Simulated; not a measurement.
Pr, 59 electrons, occupied as [Xe] 4f3 6s2 (the NIST ground configuration). Method: scalar-relativistic Kohn-Sham, PBE, spin-polarised, spherical densities, point nucleus; open shells are filled with parallel spins first (spin-orbit coupling, left out, can overturn this in heavy ions); computed with a radial shooting solver on a logarithmic mesh with Libxc functionals.

Local quantities along the radius. ELF = 1/(1 + alpha^2) is the electron localisation function; alpha = (tau - tau_W)/tau_unif compares the Pauli kinetic energy density with that of the uniform gas (summed over spins). tau is taken from the large components.

```
   r/bohr * ELF (the largest magnitude, 0.999, reaches the edge; | marks zero)
0.0008483 |                                                      *
0.0009876 |                                                      *
 0.001159 |                                                      *
 0.001349 |                                                      *
 0.001583 |                                                      *
 0.001843 |                                                      *
 0.002146 |                                                      *
 0.002518 |                                                      *
 0.002932 |                                                      *
 0.003413 |                                                      *
 0.004005 |                                                      *
 0.004662 |                                                      *
 0.005471 |                                                      *
  0.00637 |                                                      *
 0.007415 |                                                      *
 0.008702 |                                                      *
  0.01013 |                                                     *
  0.01179 |                                                     *
  0.01384 |                                                    *
  0.01611 |                                                  *
  0.01891 |                                              *
  0.02201 |                                      *
  0.02562 |                            *
  0.03007 |                    *
  0.03501 |                 *
  0.04108 |                   *
  0.04782 |                         *
  0.05568 |                                 *
  0.06534 |                                       *
  0.07606 |                                        *
  0.08855 |                                     *
   0.1039 |                            *
    0.121 |                    *
    0.142 |                  *
   0.1653 |                        *
   0.1924 |                                  *
   0.2258 |                                        *
   0.2628 |                                       *
    0.306 |                              *
   0.3591 |              *
    0.418 |           *
   0.4906 |                         *
   0.5711 |                                      *
   0.6648 |                                        *
   0.7802 |                                  *
   0.9083 |                       *
    1.066 |               *
    1.241 |                  *
    1.445 |                             *
    1.695 |                                    *
    1.973 |                                  *
    2.297 |                       *
    2.696 |         *
    3.139 |     *
    3.683 |           *
    4.288 |                              *
    4.992 |                                              *
    5.858 |                                                   *
    6.819 |                                                    *
    7.939 |                                                   *
    9.316 |                                             *
    10.85 |                        *
    12.73 |  *
    14.82 *
```

On this mesh the ELF has minima near r = 0.035, 0.14, 0.42, 1.1, 3.1 bohr, which separate the shells, and maxima near 0.076 (0.75), 0.23 (0.75), 0.66 (0.74), 1.7 (0.67), 6.8 (0.96).

The calculation behind this took 0.26 s of wall time on one thread of Arm Neoverse V2. The host was shared with other jobs.
